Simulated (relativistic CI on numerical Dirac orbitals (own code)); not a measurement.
## Slater and spin-orbit integrals, Pa⁶³⁺

These numbers are calculated, not measured: Dirac-Coulomb-Breit CI, KLI orbitals optimised for each configuration, a model potential for QED, unscaled Slater integrals (own radial code, finite nucleus).

Slater integrals F^k, G^k are unscaled and averaged over j, outside the closed core [Ne]; ζ comes from projecting the Hamiltonian with its Breit term on Σ l·s of the shell.

- 3s2.3p6.3d9.4s: ζ(3d) = 577440, G^2(3d,4s) = 84101 cm⁻¹; <r>(3d) = 0.1348, <r^2>(3d) = 0.02109, <r>(4s) = 0.2864, <r^2>(4s) = 0.09262 (bohr units).
- 3s2.3p6.3d9.4p: ζ(3d) = 577540, F^2(3d,4p) = 252320, G^1(3d,4p) = 80692, G^3(3d,4p) = 82424, ζ(4p) = 1.6688e+06 cm⁻¹; <r>(3d) = 0.1348, <r^2>(3d) = 0.02109, <r>(4p) = 0.2958, <r^2>(4p) = 0.0995 (bohr units).
- 3s2.3p6.3d9.4d: ζ(3d) = 577360, F^2(3d,4d) = 270560, F^4(3d,4d) = 139410, G^0(3d,4d) = 83819, G^2(3d,4d) = 109390, G^4(3d,4d) = 87168, ζ(4d) = 206770 cm⁻¹; <r>(3d) = 0.1348, <r^2>(3d) = 0.0211, <r>(4d) = 0.2913, <r^2>(4d) = 0.09725 (bohr units).

Averages of the first 10 configurations, taken without configuration mixing, which lowers the lowest level and can move excited configurations by several eV; other configurations of the list can lie among them:

```
    Configuration  Parity  States  Average energy above the lowest level (eV)
     3s2.3p6.3d10    even       1                                         0.4
   3s2.3p6.3d9.4s    even      20                                      2697.4
   3s2.3p6.3d9.4p     odd      60                                      3046.1
   3s2.3p6.3d9.4d    even     100                                      3392.1
  3s2.3p5.3d10.4s     odd      12                                      3610.9
   3s2.3p6.3d9.4f     odd     140                                      3640.4
  3s2.3p5.3d10.4p    even      36                                      3960.0
  3s2.3p6.3d8.4s2    even      45                                      5442.8
  3s2.3p5.3d10.4d     odd      60                                      4305.1
3s2.3p6.3d8.4s.4p     odd     540                                      5783.0
```

Run time: the run behind this took 1.1 s of wall time on one thread (processor not recorded).
